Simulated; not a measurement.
Relaxation path of SiGeF6 (start arrangement: two intended bridges, planar ring). Level of theory: B3LYP (VWN5)/def2-SVP, restricted.

```xyz
8

Si     0.0000     0.0000    -1.2713
Ge     0.0000     0.0000     1.2488
F      0.0000     1.4549    -2.1113
F      0.0000    -1.4549    -2.1113
F      0.0000     1.5329     2.1338
F      0.0000    -1.5329     2.1338
F      1.3055     0.0000    -0.0112
F     -1.3055     0.0000    -0.0112
```
Charge 0, spin multiplicity 1.

Energy above the end point at the optimiser's evaluations (trial steps that it rejected included):

```csv
evaluation,kcal/mol
1,153.01
2,126.33
3,78.35
4,44.86
5,22.22
6,10.10
7,3.78
8,0.85
9,0.14
10,0.02
11,0.01
12,0.00
13,0.00
14,0.00
```

Distances along the way (Å):

```
evaluation  Ge2–F7  Ge2–F8
----------  ------  ------
1             1.81    1.81
3             2.21    2.21
6             2.78    2.78
8             3.24    3.24
11            3.53    3.53
14            3.58    3.58
```

Outcome: it ends as a complex of F4Si + F2Ge (closest contact Ge2···F7 3.6 Å), SMILES F[Si](F)(F)F.[F][Ge][F]; not converged to a minimum (two soft modes, at 22.8i and 17.5i cm⁻¹, are left; the C2v symmetry of the start is kept). Distances between the pieces and their soft modes are only loosely converged.
